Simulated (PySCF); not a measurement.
**Trend along the sixth-period p block: MSi molecules**

HF with triple-zeta basis sets in PySCF, for the lowest determinant that a PBE0 search found; no spin–orbit coupling. De refers to high-spin ground-configuration atoms. A positive dipole means M(−)Si(+).

```
 M       basis  reference  state (unpaired electrons)  Re (Å)  ωe (cm⁻¹)  De (eV)  μ (D)
Tl  def2-TZVPP        UHF         quartet (σ ↑, π ↑↑)   2.752        215     1.37  -3.54
Pb  def2-TZVPP        UHF              triplet (π ↑↑)   2.543        357     0.94  -1.80
At  def2-TZVPP        UHF               doublet (π ↑)   2.572        321     1.69   1.13
```

The shortest bond is that of SiPb (2.543 Å), the longest that of TlSi (2.752 Å). SiAt is bound most strongly (1.69 eV) and SiPb least (0.94 eV).

The state changes along the series, so neighbouring rows are not always alike in their bonding.

Spin–orbit coupling is left out, which matters for elements this heavy, above all for dissociation energies. Hartree–Fock leaves out correlation, which carries a large part of most bond energies and some tenths to 1 eV of ionisation energies. States were picked by a PBE0 search and need not be the measured ground states.
